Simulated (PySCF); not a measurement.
Cl2HSi, SMILES Cl[SiH]Cl (connectivity only; charge and spin as stated), charge +1, multiplicity 1. Atoms are numbered in the order given.

```xyz
4

Cl     0.0000    -1.6923     0.3241
Si     0.0000     0.0000    -0.6369
Cl     0.0000     1.6923     0.3241
H      0.0000     0.0000    -2.1037
```
Charge +1, spin multiplicity 1.

Geometry: PBE0-D3(BJ)/def2-TZVP. The spin state was assumed, not searched. The isomer is the one that the SMILES or the coordinates give; other isomers of the formula were not compared.

All values below come from PBE0/def2-TZVPD (PySCF).

ESP charges are fitted to the potential on shells at 1.4 to 2.0 van der Waals radii. Atomic charges (e):

```
atom  ESP fit    IAO  meta-Löwdin
----  -------  -----  -----------
Cl1       ___  -0.06        -0.02
Si2       ___   1.14         1.02
Cl3       ___  -0.06        -0.02
H4        ___  -0.01         0.01
```

Q: Complete the blanks. (Estimate from the structure and the level; the computed values follow.)

A: 
- Cl1, ESP fit: 0.21
- Si2, ESP fit: 0.43
- Cl3, ESP fit: 0.21
- H4, ESP fit: 0.15
